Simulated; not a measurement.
Complexes of W with 6 d electrons: PBE0-D4/def2-SVP single points on relaxed structures, gas phase. Core potentials for W, no spin–orbit coupling. Singlets are spin-restricted. Names give formal oxidation states. The structures are stationary points that may keep the symmetry of their start.

```tsv
species	atoms	state	geometry	HOMO (eV)	LUMO (eV)	gap (eV)	point group (within 0.1 Å)
W(CNMe)(CO)5 (C7H3NO5W)	17	singlet	r2SCAN-D4/def2-SVP	-6.37	-1.44	4.93	Cs
W(CO)6 (WC6O6)	13	singlet	r2SCAN-D4/def2-SVP	-7.19	-1.99	5.20	Oh
W(C6H5Cl)(CO)3 (C9H5ClO3W)	19	singlet	r2SCAN-D4/def2-SVP	-6.20	-1.79	4.41	Cs
W(C6H5OMe)2 (C14H16O2W)	33	singlet	PBE-D4/def2-SVP	-4.00	-0.56	3.44	C2
```

Task: Estimate the rows for W(C6H5CF3)(CO)3 (C10H5F3O3W) (singlet, PBE-D4/def2-SVP geometry).

Result: 
```tsv
species	atoms	state	geometry	HOMO (eV)	LUMO (eV)	gap (eV)	point group (within 0.1 Å)
W(C6H5CF3)(CO)3 (C10H5F3O3W)	22	singlet	PBE-D4/def2-SVP	-6.42	-2.14	4.28	–
```

The gap (eV) runs from 3.44 (W(C6H5OMe)2) to 5.20 (W(CO)6).

Timing: 15 of the runs behind this (inputs of 13 to 33 atoms) took 3.2 to 75 s of wall time each (median 11 s), on 2 to 4 threads of various AMD EPYC, Arm Neoverse and Intel Xeon processors, plus one NVIDIA H100 GPU for 9 of the runs. The hosts and some GPUs were shared, so the times are rough. The program was a development build.
